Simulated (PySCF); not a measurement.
Identify the unknown among the candidates.

All candidates are C6H10NPS.

| technique | computed result |
| --- | --- |
| 1H NMR | chemical shifts (computed TMS as zero) by class: 6.30 (1 H), 2.98 (6 H), 2.85 (3 H) ppm [GIAO PBE0/pcSseg-1] |
| NMR, other nuclei | isotropic shieldings of nuclei other than C and H, by class: 189 (1 N), 87 (1 P), 214 (1 S) ppm [GIAO PBE0/pcSseg-1] |
| Dipole | 3.03 D [PBE0/pcSseg-1] |
| 13C NMR | chemical shifts (computed TMS as zero) by class: 175.5 (1 C), 173.2 (1 C), 117.0 (1 C), 43.7 (2 C), 21.1 (1 C) ppm [GIAO PBE0/pcSseg-1] |
| Rotational structure | rotational constants A, B, C: 2.374, 0.846, 0.636 GHz [GFN2-xTB] |

Electronic properties: PySCF, gas phase, density fitting. Levels stand in brackets. Isolated species at its GFN2-xTB geometry, gas phase. GFN2-xTB frequencies show an imaginary mode (45i cm⁻¹), so this geometry is no minimum at that level. NMR classes are plain means over equivalent atoms (diastereotopic ones count apart unless rotation or inversion swaps them), as if these changed places fast.

Question: Which candidate is it?
A. `Cc1scpc1N(C)C`
B. `Cc1pcc(N(C)C)s1`
C. `Cc1pcsc1N(C)C`
D. `CP(C)(=N)c1ccsc1`
E. `Cc1cpc(N(C)C)s1`

Answer: B. It is `Cc1pcc(N(C)C)s1`. Numbering: `[CH3:1][c:2]1[p:3][cH:4][c:5]([N:6]([CH3:7])[CH3:8])[s:9]1`. 6 carbons fall into 5 classes; from least to most shielded: substituted aromatic carbon [C2] (175.5 ppm), aromatic carbon bearing nitrogen [C5] (173.2 ppm), aromatic CH carbon [C4] (117.0 ppm), N-methyl carbon [C7/C8] (43.7 ppm, 2 C), benzylic-type carbon [C1] (21.1 ppm). Hydrogen classes from least to most shielded: 1 H on an aromatic CH carbon, C4 (6.30 ppm), 6 H on 2 N-methyl carbons, C7/C8 (2.98 ppm, a mean of values up to 0.9 ppm apart in this geometry), 3 H on a benzylic-type carbon, C1 (2.85 ppm). The other shieldings belong to: 189 ppm, aniline-type nitrogen [N6]; 87 ppm, phosphorus bonded to 2 C [P3]; 214 ppm, thiophene-type sulfur [S9]. The optimised geometry has point group C1 and is an asymmetric top.

The others, at the same levels:
- `CP(C)(=N)c1ccsc1` fails: its computed 13C shifts are 148.3 (1 C), 135.3 (1 C), 135.3 (1 C), 133.4 (1 C), 22.3 (2 C) ppm and 1H shifts are 7.77 (1 H), 7.27 (1 H), 7.00 (1 H), 1.59 (6 H), 0.56 (1 H) ppm.
- `Cc1scpc1N(C)C` fails: its computed 13C shifts are 181.4 (1 C), 163.6 (1 C), 148.1 (1 C), 49.0 (2 C), 16.1 (1 C) ppm, 1H shifts are 8.41 (1 H), 2.77 (6 H), 2.67 (3 H) ppm and rotational constant A is 1.793 GHz (against 2.374 GHz).
- `Cc1cpc(N(C)C)s1` fails: its computed 13C shifts are 203.3 (1 C), 143.2 (1 C), 142.6 (1 C), 44.8 (2 C), 21.0 (1 C) ppm, 1H shifts are 7.08 (1 H), 3.10 (6 H), 2.63 (3 H) ppm and rotational constant A is 2.216 GHz (against 2.374 GHz).
- `Cc1pcsc1N(C)C` fails: its computed 13C shifts are 172.8 (1 C), 160.3 (1 C), 150.4 (1 C), 46.9 (2 C), 18.0 (1 C) ppm, 1H shifts are 8.23 (1 H), 2.77 (6 H), 2.65 (3 H) ppm and rotational constant A is 1.823 GHz (against 2.374 GHz).

Each candidate is one conformer, not necessarily the lowest. Dipoles, sizes and rotational constants follow the conformer. The torsions of the flexible species, by atom-mapped SMILES:
- `[CH3:1][c:2]1[p:3][cH:4][c:5]([N:6]([CH3:7])[CH3:8])[s:9]1`: C4–C5–N6–C7 178°
- `[CH3:1][P:2]([CH3:3])(=[NH:4])[c:5]1[cH:6][cH:7][s:8][cH:9]1`: C1–P2–C5–C6 176°
- `[CH3:1][c:2]1[s:3][cH:4][p:5][c:6]1[N:7]([CH3:8])[CH3:9]`: P5–C6–N7–C8 23°
- `[CH3:1][c:2]1[cH:3][p:4][c:5]([N:6]([CH3:7])[CH3:8])[s:9]1`: P4–C5–N6–C7 -165°
- `[CH3:1][c:2]1[p:3][cH:4][s:5][c:6]1[N:7]([CH3:8])[CH3:9]`: S5–C6–N7–C8 -108°

Timing: 5 timed runs behind this (PBE0/pcSseg-1 NMR shielding; inputs of 19 atoms) needed 34 to 78 s of wall time each (median 63 s), on one thread of Arm Neoverse V1 or Arm Neoverse V2 (where recorded). Some hosts were shared, so the times are rough.
